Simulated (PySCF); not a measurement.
The vertical singlet excitations below were computed for one of the candidates. Method: TDDFT B3LYP/def2-SVPD, vertical, gas phase, core orbitals frozen in the response in PySCF. Geometries: GFN2-xTB, one conformer each.

```csv
state,λ (nm),f
S1,236.3,0.022
S2,202.1,0.040
S3,197.3,0.0091
S4,186.6,0.075
S5,185.5,0.011
S6,183.5,0.022
S7,175.9,0.024
S8,175.5,0.039
```

Question: Which candidate is it? All have the formula C6H8N2.
A. `Cc1ccc(C)nn1`
B. `C=C1[C@@H](C#N)[C@H]1CN`
C. `C(#N)CC(CC#N)C`
D. `N#CCCCCC#N`

Answer: B. Its S1 lies at 5.25 eV; the nearest of the others has S1 at 3.36 eV. S1 is HOMO→LUMO (97%). Löwdin shares by element: HOMO nitrogen 60% or more, carbon 17% or more, hydrogen 6% or more (atoms not listed hold the other 18%); LUMO carbon 66% or more (atoms not listed hold the other 34%). At the same level the other candidates give, for their lowest levels:
- `N#CCCCCC#N`: 159 nm (f 0.000); 158 nm (f 0.000); 154 nm (f 0.000); 154 nm (f 0.024); 153 nm (f 0.000); T1 6.54 eV; HOMO -9.32, LUMO -0.26 eV
- `CC(CC#N)CC#N`: 160 nm (f 0.000); 158 nm (f 0.000); 155 nm (f 0.008); 153 nm (f 0.005); 153 nm (f 0.005); T1 6.52 eV; HOMO -9.33, LUMO -0.33 eV
- `Cc1ccc(C)nn1`: 369 nm (f 0.003); 313 nm (f 0.000); 231 nm (f 0.033); 216 nm (f 0.000); 214 nm (f 0.000); T1 2.69 eV; HOMO -6.13, LUMO -1.48 eV

Shape of the structure used: `[CH2:1]=[C:2]1[C@@H:3]([C:4]#[N:5])[C@H:6]1[CH2:7][NH2:8]`: C3–C6–C7–N8 158°, H–N8–C7–C6 -60°, H–N8–C7–C6 60°.
Triplets come from the Tamm–Dancoff approximation.

Cost: 4 timed runs behind this (TDDFT B3LYP/def2-SVPD; inputs of 16 atoms) needed 38 to 45 s of wall time each, on one thread of Arm Neoverse V2 (where recorded). Some hosts were shared with other jobs, which can slow a run.
